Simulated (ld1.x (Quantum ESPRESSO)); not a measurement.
Values are calculated unless marked as measured or tabulated.
# Pseudopotentials across the periodic table

Generated with ld1.x 7.5 (TM, RRKJ, ultrasoft, PAW), atompaw 4.2 or ONCVPSP 4.0.1. The cutoff is in Ry: for ld1.x and atompaw files where the sum of valence levels is converged to 10 mRy in a Bessel basis, for ONCV files where the hardest occupied wave has 1 mHa per electron of residual kinetic energy. The error is the largest all-electron minus pseudo excitation energy over each file’s own four to seven test configurations (ionisations up to +4, promotions, holes and added fractions of an electron), all of which were solved. The labels leave out finer settings (local radius, basis sizes, second energies), which also bear on the numbers. Spin-polarised tests are not counted. The rows are a selection from randomly drawn settings: files with unsolved tests, undetermined cutoffs or missed reference levels are left out.

A true bound ghost makes a file unfit for plane-wave use even where its test errors are small: the radial tests pick states by their node count and pass the ghost by.

| element | potential | cutoff (Ry) | largest error (meV) | bound ghosts |
| --- | --- | --- | --- | --- |
| O | RRKJ, BLYP, scalar-relativistic, rc 0.70/1.05 (sp), local s, core correction yes, reference 2s2 2p4 | 110 | +226 | none |
| V | ultrasoft, PBEsol, scalar-relativistic, rc 2.80/2.60/2.05 (spd), local smoothed, core correction yes, reference 3d3 4s0 4p0 | 25 | -359 | none |
| Mn | TM, LDA (PZ), fully relativistic, rc 2.20/1.05/1.30/1.90 (spdf), local f, core correction yes, reference 3p6 3d5 4s1.5 4p0 | 140 | -105 | s |
| Pd | TM, LDA (PZ), scalar-relativistic, rc 1.95/2.55/1.35 (spd), local s, core correction yes, reference 4d8 5s0 5p0 | 70 | -376 | none |
| Bi | TM semilocal, LDA (PZ), scalar-relativistic, rc 1.55/2.45/2.15 (spd), local p, core correction no, reference 6s1 6p4 | 35 | +194 | none |
| Ra | TM, PBE, scalar-relativistic, rc 3.55/4.20/4.15 (spd), local s, core correction no, reference 6d0 7s2 7p0 | 6 | +194 | none |

Task: Fill in the row for Rb: TM, LDA (PZ), fully relativistic, rc 4.20/4.20/4.20 (spd), local p, core correction yes, reference 4d0 5s0.75 5p0.

Result: cutoff 6 Ry, largest error -2.5 meV, bound ghosts: s.

Task: Fill in the row for Tl: TM, LDA (PZ), scalar-relativistic, rc 1.80/2.50/2.15 (spd), local d, core correction yes, reference 6s2 6p1.

Result: cutoff 25 Ry, largest error -411 meV, bound ghosts: s, p.

Task: Fill in the row for Eu: TM, PBEsol, scalar-relativistic, rc 2.30/3.85/3.45 (spd), local smoothed, core correction yes, reference 5d1 6s0 6p0.

Result: cutoff 12 Ry, largest error -130 meV, bound ghosts: s.

Run times: 9 timed runs behind this took 0.88 to 2.3 s of wall time each (median 1.8 s), on one thread (processor not recorded).
